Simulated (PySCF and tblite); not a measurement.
Values are calculated unless marked as measured or tabulated.
**Rotation: stationary points, barriers and rates**

System: C₆H₄N₂O₂, numbered as in [CH3:1]/[C:2]([C:3](=[O:4])[C:5]#[N:6])=[C:7](/[OH:8])[C:9]#[N:10].

Motion: rotation about the C3–C2 bond (torsion O4–C3–C2–C1 from 180° to 359°, rising). Geometries: GFN2-xTB; energies: PBE0/pcSseg-1 + D3(BJ), IEF-PCM chloroform; zero-point and thermal terms from GFN2-xTB harmonic modes (soft modes blended into free rotors). Rates follow Eyring's equation with the number of equivalent paths and no tunnelling. Run with tblite and PySCF.

```
 point  symmetry  E(GFN2) kcal/mol  E(DFT) kcal/mol  ZPE change kcal/mol  lowest mode cm⁻¹  dipole D
 start        Cs               0.0              0.0                 0.00                57      0.23
saddle        C1              13.3             15.7                -0.50               74i      2.71
   end        C1               7.1              7.5                -0.17                34      0.83
```

- Electronic barrier: 15.7 kcal/mol
- Barrier with zero-point energy: 15.2 kcal/mol
- ΔH‡ (298 K): 15.2 kcal/mol
- ΔS‡ (298 K, symmetry apart): -0.2 cal/(mol K)
- Paths: 2 equivalent paths
- End point: a different minimum
- Mean lifetime of the start against this motion at 298 K: 12 ms
- Launched as `OMP_NUM_THREADS=1 python ens_run.py task.json out`

```
T/K  ΔG‡ kcal/mol    k s⁻¹  ΔG kcal/mol  k back s⁻¹
200          15.2  0.00019          7.1        5840
250          15.2     0.51          7.1     3.9×10⁵
298          15.2       86          7.0       6×10⁶
350          15.2     4620          7.0       5×10⁷
400          15.2  8.2×10⁴          6.9     2.4×10⁸
```

ΔG and ΔG‡ leave out symmetry numbers and mirror images; rates count paths: 2 out, 1 back.
